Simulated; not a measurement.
CH4BClOSn, SMILES `[Cl][SnH]1[CH2]B[O]1` from Hartree–Fock to CCSD(T)

```xyz
9

Cl   -2.209    0.641    2.047
Sn   -0.071    0.515    1.149
C     0.068    0.463   -0.978
B     0.350   -1.097   -0.721
O     0.295   -1.410    0.592
H     0.987    1.046    2.370
H    -0.876    0.704   -1.470
H     0.864    1.056   -1.429
H     0.592   -1.919   -1.562
```

Total charge 0; spin multiplicity 1. Correlated methods include outer-core shells of Sn, which these sets cover unevenly. Sn takes the def2 core potential. Geometry: relaxed with PBE0-D4/def2-TZVP. Frozen core, restricted reference.

| basis | HF (Eh) | MP2 corr. |
| --- | --- | --- |
| def2-SVP | -812.41183 | -0.64493 |
| def2-TZVPP | -812.74904 | -1.01297 |
| def2-QZVPP | -812.77117 | -1.28182 |

(1) Estimate the CCSD correlation energy and the (T) correction in each basis where they were run (hartree).

Results:

(1) 
| basis | CCSD corr. | (T) |
| --- | --- | --- |
| def2-SVP | -0.68725 | -0.02115 |
| def2-TZVPP | -1.03925 | -0.04196 |

Wall times of runs on this molecule (9 atoms): PBE0-D4/def2-SVP single point, 2.1 s; CCSD(T)/def2-SVP single point, 9 s; PBE0-D4/def2-TZVP relaxation, 50 s; PBE0-D4/def2-TZVP vibrational analysis, 4.1 min. They ran on 4 threads (processor not recorded). The program was a development build.
